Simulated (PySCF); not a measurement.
H5AlGeO3, singlet, geometry from GFN2-xTB (such geometries of metal compounds can be far from the true shape).

Input for PySCF:
```python
from pyscf import gto, scf, dft
from pyscf.prop import polarizability

mol = gto.M(
    atom='''
Ge    1.76326776   -0.23111299    0.26278977
O     0.07612504   -0.01026237    0.00599907
Al   -1.57381175    0.20591482   -0.23493675
O    -2.19770607    1.69405838   -0.57717702
O    -2.62519911   -1.06106139   -0.13765988
H     2.46391786    0.95803954   -0.33265656
H     1.97078603   -0.31359133    1.74821583
H     2.15161441   -1.50845987   -0.42700416
H    -1.93034670    2.59449650   -0.69975429
H    -2.64674580   -1.99363890    0.02680700
''',
    basis='6-31g',
    verbose=4,
)

mf = dft.RKS(mol)
mf.xc = 'pbe0'
mf.kernel()
alpha = mf.Polarizability().polarizability()[2, 2]
print('alpha_zz =', alpha)
```

What does this run give for the number of basis functions, dipole moment, polarisability along z, Mulliken (on the basis functions themselves) charges in atom order, HOMO-LUMO gap?


```yaml
number_of_basis_functions: 77
dipole_moment: 2.73 D
polarisability_along_z: 36.6 bohr³
Mulliken (on the basis functions themselves) charges in atom order: Ge1 0.74, O2 -1.03, Al3 1.57, O4 -0.93, O5 -0.94, H6 -0.09, H7 -0.09, H8 -0.09, H9 0.42, H10 0.42
HOMO-LUMO gap: 7.70 eV
```

Roughly what does it cost on one core?

about 29 core-seconds (a rough figure).
